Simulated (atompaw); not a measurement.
**Li PAW (atompaw): all-electron and pseudo phase curves**

Li (Z = 3), PAW, made with atompaw 4.2.0.5 (PBEsol, scalar-relativistic). Core [He], reference 2s1 2p0. Waves: 2s (bound): rc 3.00 bohr; 2s channel at 1.95 Ry: rc 3.00 bohr; 2p (bound, empty): rc 3.00 bohr; 2p channel at 0.95 Ry: rc 3.00 bohr; 3d channel at -0.15 Ry: rc 3.00 bohr; 3d channel at 0.6 Ry: rc 3.00 bohr. Local part: bessel scheme, radius 2.05 bohr. Core correction: smooth core density matched at 2.95 bohr. Augmentation charge: sinc compensation charge, radius 2.80 bohr; PAW radius 3.00 bohr; waves and projectors: custom polynom2 7 10 vanderbiltortho.

The phase is arctan(r·u′/u) with u = r·R(r), unwrapped; energies in Ry, scanned from -2 to 5 Ry. A pole is an energy at which the radial function vanishes at the test radius. The pseudo phase is shifted by a multiple of π to meet the all-electron one at the reference energy, and phase errors are pseudo minus all-electron; the curves can meet again beyond the range given. Levels narrower than the energy grid can be missing from the lists of poles.

Task: For each channel, where are the poles, and over which energies does the pseudopotential scatter like the atom?

Result:

```json
{"channel": "s", "radius (bohr)": "3.00", "reference energy (Ry)": "-0.21", "poles, all-electron": "1.03", "poles, pseudo": "1.03, 4.77", "unbroken range about the reference energy with phases within 0.05 rad": "below 2.8", "phase error 1 Ry above the reference energy (rad)": "-0.001"}
{"channel": "p", "radius (bohr)": "3.00", "reference energy (Ry)": "-0.08", "poles, all-electron": "0.96, 4.67", "poles, pseudo": "0.96", "unbroken range about the reference energy with phases within 0.05 rad": "below 2.1", "phase error 1 Ry above the reference energy (rad)": "+0.000"}
{"channel": "d", "radius (bohr)": "3.00", "reference energy (Ry)": "-0.15", "poles, all-electron": "2.75", "poles, pseudo": "2.77", "unbroken range about the reference energy with phases within 0.05 rad": "below 4.2", "phase error 1 Ry above the reference energy (rad)": "+0.000"}
```

Phases in the s channel:

```json
{"E (Ry)": "-2.00", "all-electron": "1.303", "pseudo": "1.302"}
{"E (Ry)": "-1.76", "all-electron": "1.280", "pseudo": "1.279"}
{"E (Ry)": "-1.52", "all-electron": "1.249", "pseudo": "1.249"}
{"E (Ry)": "-1.28", "all-electron": "1.208", "pseudo": "1.207"}
{"E (Ry)": "-1.04", "all-electron": "1.148", "pseudo": "1.147"}
{"E (Ry)": "-0.80", "all-electron": "1.052", "pseudo": "1.051"}
{"E (Ry)": "-0.56", "all-electron": "0.874", "pseudo": "0.874"}
{"E (Ry)": "-0.32", "all-electron": "0.476", "pseudo": "0.476"}
{"E (Ry)": "-0.08", "all-electron": "-0.350", "pseudo": "-0.350"}
{"E (Ry)": "0.16", "all-electron": "-1.014", "pseudo": "-1.015"}
{"E (Ry)": "0.40", "all-electron": "-1.300", "pseudo": "-1.301"}
{"E (Ry)": "0.64", "all-electron": "-1.442", "pseudo": "-1.443"}
{"E (Ry)": "0.88", "all-electron": "-1.529", "pseudo": "-1.530"}
{"E (Ry)": "1.12", "all-electron": "-1.592", "pseudo": "-1.593"}
{"E (Ry)": "1.36", "all-electron": "-1.645", "pseudo": "-1.645"}
{"E (Ry)": "1.60", "all-electron": "-1.694", "pseudo": "-1.694"}
{"E (Ry)": "1.84", "all-electron": "-1.747", "pseudo": "-1.747"}
{"E (Ry)": "2.08", "all-electron": "-1.812", "pseudo": "-1.812"}
{"E (Ry)": "2.32", "all-electron": "-1.901", "pseudo": "-1.902"}
{"E (Ry)": "2.56", "all-electron": "-2.049", "pseudo": "-2.055"}
{"E (Ry)": "2.80", "all-electron": "-2.344", "pseudo": "-2.380"}
{"E (Ry)": "3.04", "all-electron": "-3.011", "pseudo": "-3.151"}
{"E (Ry)": "3.28", "all-electron": "-3.812", "pseudo": "-3.955"}
{"E (Ry)": "3.52", "all-electron": "-4.204", "pseudo": "-4.299"}
{"E (Ry)": "3.76", "all-electron": "-4.382", "pseudo": "-4.458"}
{"E (Ry)": "4.00", "all-electron": "-4.481", "pseudo": "-4.549"}
{"E (Ry)": "4.24", "all-electron": "-4.544", "pseudo": "-4.611"}
{"E (Ry)": "4.48", "all-electron": "-4.588", "pseudo": "-4.660"}
{"E (Ry)": "4.72", "all-electron": "-4.621", "pseudo": "-4.703"}
{"E (Ry)": "4.96", "all-electron": "-4.648", "pseudo": "-4.747"}
```

Timing: the atompaw run behind this needed 0.78 s (wall time) on one thread (processor not recorded).
